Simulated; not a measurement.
Born–Oppenheimer molecular dynamics of BCl$_{2}$H$_{4}$N (8 atoms, charge 0, multiplicity 1). It starts at the highest image of a converged band. Of that band: The profile has 2 maxima (images 4, 6) with wells between them (image 5): this band takes more than one step, which may be the mechanism or a detour left from its start path. Neighbouring images differ by up to 1.7 eV, so the band resolves the path poorly. A vibrational analysis at the climbing image gives one clearly imaginary mode, 1290i cm⁻¹: a first-order saddle point.

All numbers below come from an electronic-structure code, RKS PBE-D4/6-31G*.

```json
{
  "ensemble": "NVE (velocity Verlet)",
  "time step": "0.5 fs",
  "steps asked": "200",
  "starting velocities drawn for": "100 K",
  "seed": "6429"
}
```

Frames 5 fs apart, positions in Å, forces in eV/Å.

Velocities at 30 fs (Å/ps):

```
B -5.46 18.70 -11.33
N 0.02 -4.26 9.52
H -6.36 13.21 -51.33
H 19.35 21.45 -34.12
Cl 1.01 -2.87 1.17
Cl 0.18 -2.60 0.97
H 1.51 32.91 -11.44
H 1.87 -16.58 11.01
```

```xyz
8
Properties=species:S:1:pos:R:3:forces:R:3 time_fs=30 energy_less_start_eV=-0.656 T=947
B -0.134 0.432 -0.010 0.04 -0.62 0.51
N -0.090 0.309 1.954 0.64 -0.04 1.20
H -0.523 -0.627 1.975 -1.29 0.33 0.66
H 0.874 -0.100 2.013 0.08 1.33 0.48
Cl 1.585 -0.157 -0.485 -0.92 0.03 0.43
Cl -1.582 -0.650 -0.469 0.82 0.31 0.34
H -0.297 1.562 -0.219 -0.16 0.93 -0.14
H -0.347 0.962 2.912 0.80 -2.27 -3.47
8
Properties=species:S:1:pos:R:3:forces:R:3 time_fs=35 energy_less_start_eV=-0.533 T=794
B -0.160 0.523 -0.063 0.23 0.12 0.04
N -0.080 0.284 1.996 1.66 -4.28 -7.87
H -0.665 -0.560 1.817 0.72 0.27 0.82
H 0.927 0.115 1.914 -0.11 -0.47 0.48
Cl 1.587 -0.171 -0.478 -1.42 0.52 0.39
Cl -1.578 -0.662 -0.463 0.99 0.89 0.27
H -0.300 1.740 -0.277 0.01 -1.06 0.19
H -0.304 0.745 2.745 -2.07 4.02 5.68
8
Properties=species:S:1:pos:R:3:forces:R:3 time_fs=40 energy_less_start_eV=-0.202 T=363
B -0.181 0.609 -0.112 0.64 -2.78 0.73
N -0.060 0.236 1.976 -1.19 4.40 1.91
H -0.714 -0.514 1.835 0.57 -1.46 0.18
H 0.970 0.251 1.930 -0.48 -1.25 0.35
Cl 1.579 -0.181 -0.468 -1.57 0.91 0.26
Cl -1.568 -0.667 -0.456 0.97 1.27 0.13
H -0.310 1.753 -0.306 -0.18 0.63 -0.11
H -0.428 0.838 2.923 1.24 -1.73 -3.45
8
Properties=species:S:1:pos:R:3:forces:R:3 time_fs=45 energy_less_start_eV=-0.551 T=815
B -0.189 0.641 -0.146 0.60 -2.26 0.94
N -0.058 0.236 1.962 1.50 -4.27 -6.35
H -0.567 -0.686 1.915 0.82 0.90 0.17
H 0.950 0.117 2.023 0.20 -0.23 0.25
Cl 1.560 -0.185 -0.456 -1.43 1.07 0.02
Cl -1.551 -0.664 -0.447 0.79 1.33 -0.05
H -0.353 1.832 -0.345 0.05 -0.58 0.14
H -0.403 0.754 2.631 -2.54 4.05 4.87
8
Properties=species:S:1:pos:R:3:forces:R:3 time_fs=50 energy_less_start_eV=-0.419 T=643
B -0.182 0.621 -0.159 0.56 -2.02 1.23
N -0.051 0.218 1.900 0.25 1.79 1.64
H -0.323 -0.762 2.030 -1.82 0.06 -0.09
H 0.938 -0.045 2.179 -0.33 1.84 -0.26
Cl 1.532 -0.182 -0.444 -0.93 0.91 -0.22
Cl -1.528 -0.652 -0.439 0.39 0.99 -0.21
H -0.387 1.813 -0.358 0.20 -0.69 0.23
H -0.544 0.959 2.675 1.68 -2.87 -2.32
8
Properties=species:S:1:pos:R:3:forces:R:3 time_fs=55 energy_less_start_eV=-0.881 T=1239
B -0.163 0.553 -0.143 0.65 -2.22 1.63
N -0.039 0.209 1.849 2.72 -4.37 -2.84
H -0.402 -0.743 2.101 -0.14 0.59 -0.83
H 0.896 0.141 2.272 0.52 0.35 -0.65
Cl 1.498 -0.173 -0.434 0.11 0.42 -0.58
Cl -1.504 -0.634 -0.432 -0.41 0.13 -0.40
H -0.385 1.683 -0.324 0.01 0.85 0.02
H -0.477 0.778 2.425 -3.46 4.25 3.64
8
Properties=species:S:1:pos:R:3:forces:R:3 time_fs=60 energy_less_start_eV=-0.713 T=1022
B -0.132 0.446 -0.091 -0.32 1.79 2.00
N -0.011 0.178 1.788 -2.75 4.80 1.97
H -0.546 -0.659 2.031 1.03 -0.92 0.18
H 0.916 0.427 2.228 -0.71 -1.35 -0.42
Cl 1.465 -0.162 -0.428 1.98 -0.53 -1.02
Cl -1.482 -0.615 -0.428 -1.54 -1.02 -0.62
H -0.365 1.658 -0.272 0.31 -0.81 0.22
H -0.700 0.934 2.416 2.00 -1.96 -2.32
8
Properties=species:S:1:pos:R:3:forces:R:3 time_fs=65 energy_less_start_eV=-0.989 T=1380
B -0.106 0.370 0.005 -0.56 1.58 2.18
N -0.024 0.205 1.749 1.42 -3.81 -2.69
H -0.447 -0.724 1.970 1.04 0.34 0.17
H 0.878 0.445 2.116 0.92 -0.39 0.50
Cl 1.445 -0.154 -0.429 3.55 -1.25 -1.55
Cl -1.471 -0.602 -0.428 -2.17 -1.53 -0.76
H -0.290 1.521 -0.177 -0.15 0.83 0.00
H -0.642 0.831 2.030 -4.05 4.24 2.14
8
Properties=species:S:1:pos:R:3:forces:R:3 time_fs=70 energy_less_start_eV=-0.777 T=1104
B -0.092 0.332 0.145 -0.53 2.19 -0.39
N -0.048 0.222 1.692 -0.86 1.61 1.32
H -0.167 -0.769 1.962 -1.26 0.20 0.29
H 0.930 0.375 2.068 -1.15 1.08 -0.29
Cl 1.448 -0.154 -0.440 3.09 -1.21 -1.28
Cl -1.473 -0.600 -0.433 -1.68 -1.10 -0.51
H -0.240 1.520 -0.076 -0.21 0.16 0.01
H -0.870 1.036 1.848 2.59 -2.93 0.85
8
Properties=species:S:1:pos:R:3:forces:R:3 time_fs=75 energy_less_start_eV=-0.746 T=1065
B -0.090 0.341 0.266 -0.45 2.25 -6.61
N -0.078 0.245 1.657 3.94 -4.72 3.89
H -0.130 -0.737 2.007 -0.72 0.27 0.05
H 0.831 0.531 1.998 0.62 0.88 0.38
Cl 1.472 -0.162 -0.459 1.42 -0.58 -0.32
Cl -1.487 -0.604 -0.441 -0.74 -0.37 0.04
H -0.236 1.567 0.029 -0.05 -0.63 0.05
H -0.760 0.824 1.919 -4.03 2.90 2.54
8
Properties=species:S:1:pos:R:3:forces:R:3 time_fs=80 energy_less_start_eV=-0.890 T=1249
B -0.099 0.393 0.261 -0.73 -0.49 -4.04
N -0.082 0.236 1.698 -1.98 2.47 6.07
H -0.230 -0.706 2.088 1.23 -0.46 0.06
H 0.760 0.840 1.986 -0.71 -1.71 0.33
Cl 1.506 -0.174 -0.481 0.27 -0.01 0.33
Cl -1.506 -0.612 -0.450 -0.17 0.06 0.22
H -0.251 1.534 0.122 -0.15 1.33 -0.65
H -0.946 0.766 2.292 2.24 -1.19 -2.32
8
Properties=species:S:1:pos:R:3:forces:R:3 time_fs=85 energy_less_start_eV=-1.385 T=1887
B -0.122 0.445 0.165 -0.31 0.13 -0.13
N -0.109 0.249 1.828 2.77 -3.14 -2.70
H -0.080 -0.748 2.169 0.99 0.74 -0.49
H 0.646 0.853 2.079 1.51 0.06 0.83
Cl 1.541 -0.186 -0.500 -0.69 0.46 0.60
Cl -1.526 -0.619 -0.456 0.21 0.41 0.21
H -0.287 1.687 0.091 0.15 -0.93 -0.28
H -0.849 0.570 2.300 -4.63 2.29 1.96
```

Of the whole run (100 fs, mean temperature of the second half 1397 K): The conserved energy stayed within 1.1 meV per atom of its start (net change 0.16 meV per atom), so the integration is sound. The kinetic energy rose, since the run started high on the potential surface and went downhill. It ends in pieces (BCl2H + H3N), so much of that is their flight and rotation, not heat. A run of 0.1 ps of so small a system gives no equilibrium averages. The orbitals stay closed-shell, which can raise the energy where a bond breaks towards radicals; this wasn't checked here.

The run took 5.5 min on 1 thread of Intel(R) Xeon(R) Platinum 8488C (Sapphire Rapids), with other jobs on the host, peak memory 0.12 GiB.
